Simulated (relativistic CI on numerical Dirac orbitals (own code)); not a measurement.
Electric-dipole transitions in Fr⁷⁹⁺

Method of calculation: Dirac-Coulomb-Breit CI, separate exchange-only KLI orbitals for each configuration, model QED (radiative potential, 1s self-energy scaled to tabulated hydrogen-like ionisation energies), unscaled Slater integrals (own radial code, finite nucleus).

Configuration list (outside the closed core 1s2): 2s2.2p4, 2s.2p5, 2p6, 2s2.2p3.3s, 2p5.3s, 2s2.2p3.3p, 2p5.3p, 2s2.2p3.3d, 2p5.3d, 2s.2p4.3s, 2s.2p4.3p, 2s.2p4.3d, 2s2.2p3.4s, 2s2.2p3.4p, 2s2.2p3.4d, 2s2.2p3.4f, 2s2.2p2.3s2, 2s2.2p2.3s.3p, 2s2.2p3.5s, 2s2.2p2.3s.3d, 2s2.2p3.5p, 2s2.2p2.3p2, 2s.2p4.4s, 2s2.2p3.5d, 2s2.2p3.5f, 2s2.2p3.5g, 2s.2p4.4p, 2s2.2p2.3p.3d, 2s.2p4.4d, 2s.2p4.4f, 2s.2p3.3s2, 2s2.2p2.3d2, 2s.2p3.3s.3p, 2s.2p3.3s.3d, 2s.2p3.3p2, 2s.2p3.3p.3d. Levels of other configurations are missing.

| λ vac (nm) | Lower | Upper | A (s⁻¹) | log gf | S velocity/length |
| --- | --- | --- | --- | --- | --- |
| 0.07658 | 2s2.2p4 1D_2 [4] | 2s2.2p3.3d 3F°_3 [166] | 2.82e+15 | 0.24 | 1.00 |
| 0.07675 | 2s2.2p4 3P_2 [1] | 2s2.2p3.3d 3P°_1 [68] | 3.58e+15 | -0.02 | 0.99 |
| 0.07678 | 2s2.2p4 3P_2 [1] | 2s2.2p3.3d 3D°_2 [67] | 3.45e+15 | 0.18 | 1.00 |
| 0.07679 | 2s2.2p4 1S_0 [2] | 2s2.2p3.3d 3D°_1 [70] | 3.65e+15 | -0.01 | 1.00 |
| 0.07680 | 2s2.2p4 3P_2 [1] | 2s2.2p3.3d 3F°_3 [66] | 3.16e+15 | 0.29 | 1.00 |
| 0.07687 | 2s.2p5 3P°_2 [5] | 2s.2p4.3d 3D_2 [224] | 3.34e+15 | 0.17 | 0.99 |
| 0.07689 | 2s.2p5 3P°_2 [5] | 2s.2p4.3d 3F_3 [222] | 2.46e+15 | 0.18 | 0.99 |
| 0.07693 | 2s.2p5 1P°_1 [6] | 2s.2p4.3d 3F_2 [232] | 3.49e+15 | 0.19 | 0.99 |
| 0.09249 | 2s2.2p4 3P_1 [3] | 2s2.2p3.3d 3P°_2 [81] | 1.84e+15 | 0.07 | 1.00 |
| 0.09259 | 2s2.2p4 1D_2 [4] | 2s2.2p3.3d 3F°_3 [83] | 1.91e+15 | 0.23 | 1.00 |
| 0.09262 | 2s2.2p4 3P_0 [7] | 2s2.2p3.3d 3D°_1 [180] | 4.25e+15 | 0.21 | 1.00 |
| 0.09268 | 2s.2p5 3P°_2 [5] | 2s.2p4.3d 3D_3 [111] | 2.61e+15 | 0.37 | 0.99 |
| 0.09276 | 2s.2p5 3P°_1 [9] | 2s.2p4.3d 3D_2 [250] | 4.51e+15 | 0.46 | 0.99 |
| 0.09288 | 2s2.2p4 1D_2 [4] | 2s2.2p3.3d 1D°_2 [80] | 3.75e+15 | 0.38 | 1.00 |
| 0.09290 | 2s2.2p4 3P_1 [3] | 2s2.2p3.3d 3D°_2 [77] | 3.49e+15 | 0.35 | 1.00 |
| 0.09290 | 2s2.2p4 1D_2 [4] | 2s2.2p3.3d 1F°_3 [79] | 3.32e+15 | 0.48 | 1.00 |
| 0.09292 | 2s2.2p4 3P_2 [1] | 2s2.2p3.3d 3D°_3 [25] | 4.58e+15 | 0.62 | 1.00 |
| 0.09305 | 2s2.2p4 3P_2 [1] | 2s2.2p3.3d 3D°_2 [24] | 2.04e+15 | 0.12 | 1.00 |
| 0.09320 | 2s.2p5 1P°_1 [6] | 2s.2p4.3d 1D_2 [114] | 4.72e+15 | 0.49 | 0.99 |
| 0.09333 | 2s.2p5 3P°_2 [5] | 2s.2p4.3d 3P_2 [108] | 3.73e+15 | 0.39 | 0.99 |
| 0.09335 | 2s2.2p4 1S_0 [2] | 2s2.2p3.3d 3D°_1 [26] | 2.83e+15 | 0.05 | 1.00 |
| 0.09340 | 2p6 1S_0 [10] | 2p5.3d 1P°_1 [281] | 5.91e+15 | 0.36 | 0.99 |
| 0.09343 | 2s.2p5 3P°_2 [5] | 2s.2p4.3d 3D_3 [106] | 2.65e+15 | 0.39 | 0.99 |
| 0.26603 | 2s2.2p3.3p 3D_3 [15] | 2s2.2p3.4d 3F°_4 [127] | 2.86e+14 | 0.44 | 1.00 |
| 0.27276 | 2s2.2p3.3d 3D°_2 [19] | 2s2.2p3.4f 3F_3 [131] | 4.60e+14 | 0.56 | 1.00 |
| 0.27318 | 2s2.2p3.3d 3F°_3 [20] | 2s2.2p3.4f 3G_4 [132] | 5.55e+14 | 0.75 | 1.00 |
| 0.28275 | 2s2.2p3.3d 3G°_5 [74] | 2s2.2p3.4f 3H_6 [329] | 5.72e+14 | 0.95 | 1.00 |
| 0.28292 | 2s2.2p3.3d 3F°_4 [23] | 2s2.2p3.4f 3G_5 [136] | 5.77e+14 | 0.88 | 1.00 |
| 0.28385 | 2s2.2p3.3d 3D°_2 [24] | 2s2.2p3.4f 3F_3 [137] | 4.76e+14 | 0.60 | 0.99 |
| 0.28513 | 2s2.2p3.3d 3D°_3 [25] | 2s2.2p3.4f 3F_4 [135] | 5.16e+14 | 0.75 | 0.99 |

Terms are leading LS components. Brackets give the number of a level in order of energy, since labels repeat. The list gives strong lines, with weight on those to low levels, among the lowest 400 of 1883 levels, so that lines to higher ones, which can be the strongest, are missing. Levels whose partners in the same complex of configurations lie outside the list can be far off, and so can their lines. Rates are taken at the computed energies, electric ones in the length gauge. A velocity-to-length ratio far from 1 marks an uncertain rate.

At this charge energies of transitions that change n are usually good to better than 1 %, and those within a shell (Δn = 0) to a few per cent.

LS names give the leading component of a level, which can be under half, so a name can repeat, a term be missing and a line seem to break the LS rules.

Time and hardware: the run behind this took 5 s on one thread (processor not recorded).
